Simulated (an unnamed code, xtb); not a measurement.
Two isomers of C3H5ClO2S

Structure X: `C=CCS(=O)(=O)Cl`, a singlet. Structure Y: `C/C=C/S(=O)(=O)Cl`, a singlet. Both are isolated molecules in the gas phase, relaxed with B3LYP/def2-SVP; the shapes shown needn't be the lowest conformers.

X (Å):

```xyz
12

C     1.0020   -0.2514    2.8073
C     0.6825   -0.4831    1.5305
C     1.6916   -0.5787    0.4317
Cl    2.9895    0.2910   -2.1645
O     2.0377    2.0659   -0.0344
O     0.2280    0.8337   -1.3317
S     1.5343    0.8691   -0.6894
H     2.0396   -0.1098    3.1255
H     0.2325   -0.2007    3.5819
H    -0.3642   -0.6106    1.2352
H     1.5323   -1.4400   -0.2334
H     2.7320   -0.5537    0.7831
```

Y (Å):

```yaml
atoms:
  - { symbol: C, position_ang: [-2.0076, 0.6213, 0.1074] }
  - { symbol: C, position_ang: [-0.5634, 0.6375, -0.2741] }
  - { symbol: C, position_ang: [-0.0877, 0.2922, -1.4741] }
  - { symbol: Cl, position_ang: [2.1266, -1.6708, -1.9509] }
  - { symbol: O, position_ang: [1.8349, 0.9642, -3.1453] }
  - { symbol: O, position_ang: [2.3573, 0.9344, -0.6503] }
  - { symbol: S, position_ang: [1.6480, 0.4147, -1.8114] }
  - { symbol: H, position_ang: [-2.3289, 1.6272, 0.4272] }
  - { symbol: H, position_ang: [-2.1618, -0.0445, 0.9740] }
  - { symbol: H, position_ang: [-2.6567, 0.2874, -0.7145] }
  - { symbol: H, position_ang: [0.1583, 0.9569, 0.4871] }
  - { symbol: H, position_ang: [-0.6691, -0.0507, -2.3333] }
```

Problem. Which of the two would you expect CCSD(T)/def2-SVP + ΔMP2/def2-TZVPP electronic energies to favour?

Solution. Not settled: CCSD(T)/def2-SVP + ΔMP2/def2-TZVPP gives E(Y) − E(X) = −1.08 kcal/mol, but this leans on the basis-set step: CCSD(T) alone gives −0.78 kcal/mol.

The same difference at several levels:

| level | geometry | E(Y) − E(X) (kcal/mol) | departure from the last row (kcal/mol) | job, with rough time for the two |
| --- | --- | --- | --- | --- |
| B3LYP/def2-SVP | B3LYP/def2-SVP | −1.72 | −0.64 | optimisation, 62 s |
| HF/def2-SVP | B3LYP/def2-SVP | −2.09 | −1.01 | part of the CCSD(T) run |
| MP2/def2-SVP | B3LYP/def2-SVP | −0.91 | +0.17 | part of the CCSD(T) run |
| CCSD(T)/def2-SVP | B3LYP/def2-SVP | −0.78 | +0.30 | single point |
| CCSD(T)/def2-SVP + ΔMP2/def2-TZVPP | B3LYP/def2-SVP | −1.08 |  | single point, 56 s |

As drawn, both hold the same kinds of bond in the same numbers. Structure X has 0 methyl groups, Y 1.

The largest departure from CCSD(T)/def2-SVP + ΔMP2/def2-TZVPP is that of HF/def2-SVP, 1.01 kcal/mol. Levels run at GFN2-xTB geometries aren't shown. The last row adds to CCSD(T) the change of the MP2 difference between the two basis sets, here −0.30 kcal/mol.

With thermal terms from frequencies at re-optimised GFN2-xTB minima (ideal gas, soft modes damped towards free rotors, one conformer each, 298.15 K, 1 atm): the zero-point term adds +0.06 kcal/mol; ΔH is −0.93 and ΔG −1.07 kcal/mol.

The correlated steps freeze 15 core orbitals. Run with the unnamed code, xtb 6.7.1; the last row on 4 threads of Arm Neoverse V1 on a shared host.

Wall times with 12 atoms in the input: unnamed code (10 runs), 0.18 to 38 s each. They ran on 4 threads of Arm Neoverse V1. Each time covers all that its run computed. The machines were shared with other jobs. The unnamed code was a development build.
